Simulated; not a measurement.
The numbers below are computed, except where a source is named.
Question: All-electron atom: Md in [Rn] 5f13 7s2 (the NIST ground configuration). Level of theory: Dirac Kohn-Sham, PW91, spin-unpolarised, spherical densities, point nucleus; open shells are shared between the two j in proportion to 2j + 1 (a radial shooting solver on a logarithmic mesh with Libxc functionals).

Spin-orbit splittings of the eigenvalues, e(l+1/2) - e(l-1/2), with zeta = 2 splitting/(2l+1) and mean radii in bohr:

| shell | occ. | splitting (eV) | zeta (eV) | <r> j=l-1/2 | <r> j=l+1/2 |
|---|---|---|---|---|---|
| 2p | 6 | 6172 | 4114 | 0.03875 | 0.05031 |
| 3p | 6 | 1457 | 971.2 | 0.1188 | 0.1394 |
| 3d | 10 | ? | ? | 0.1196 | 0.1255 |
| 4p | 6 | 397.3 | 264.9 | 0.2711 | 0.3103 |
| 4d | 10 | 69.93 | 27.97 | 0.3037 | 0.3148 |
| 4f | 14 | 19.54 | 5.583 | 0.2971 | 0.3024 |
| 5p | 6 | 103.8 | 69.20 | 0.5723 | 0.6546 |
| 5d | 10 | 15.25 | 6.099 | 0.7141 | 0.7421 |
| 5f | 13 | 2.139 | 0.6111 | 1.070 | 1.120 |
| 6p | 6 | 15.55 | 10.36 | 1.375 | 1.676 |

Estimate the 3d splitting.

Answer: 277.0 eV (zeta = 110.8 eV).

Cost: the run behind this needed 0.34 s of wall time on one thread of Arm Neoverse N1. The host was shared, so the time is rough.
